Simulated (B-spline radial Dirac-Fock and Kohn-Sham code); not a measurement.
## Th⁷⁺: non-radiative channels of the 3d5/2 vacancy

System: thorium as Th⁷⁺, 1s2 2s2 2p6 3s2 3p6 3d10 4s2 4p6 4d10 4f14 5s2 5p6 5d10 6s2 6p3.

The run's input, task.json:

```json
{"items": [{
  "Z": 90,
  "q": 7,
  "cfg": [[1, 0, 2], [2, 0, 2], [2, 1, 6], [3, 0, 2], [3, 1, 6], [3, 2, 10], [4, 0, 2], [4, 1, 6], [4, 2, 10], [4, 3, 14], [5, 0, 2], [5, 1, 6], [5, 2, 10], [6, 0, 2], [6, 1, 3]],
  "A": 232,
  "rrms": 5.7848,
  "do": ["binding", "quiet", "decay"],
  "holes": ["K", "L1", "L2", "L3", "M1", "M2", "M3", "M4", "M5", "N1", "N2", "N3", "N4", "N5", "N6", "N7"]
}]}
```

Launch: `python xray_run.py task.json out`

Level of theory: independent-particle radiative and Coulomb Auger rates from relativistic LDA hole-state orbitals, with Dirac-Fock energies; a radial B-spline solver. Kinetic energies are configuration averages from the vacuum level; the two-hole energies are estimated from single-hole states.

```
transition  kinetic energy (eV)  width (meV)  share (%)
   M5-N1N5               1184.2          111        3.3
   M5-N2N5               1341.6          113        3.4
   M5-N3N5               1550.1          165        4.9
   M5-N4N5               1801.2          237        7.1
   M5-N5N5               1839.9          262        7.8
   M5-N4N7               2146.4          141        4.2
   M5-N5N6               2175.3          219        6.6
   M5-N5N7               2187.0          354       10.6
   M5-N6N7               2520.0          611       18.3
   M5-N7N7               2530.3          418       12.5
```

The listed channels hold 79 % of the non-radiative rate. Summed by principal shells, of 3.34 eV in all: MNN 85.4 %, MNO 13.2 %, MOO 0.7 %, MNP 0.6 %.

Values without a named source are computed, but for edge energies of neutral atoms, which are taken from tables.
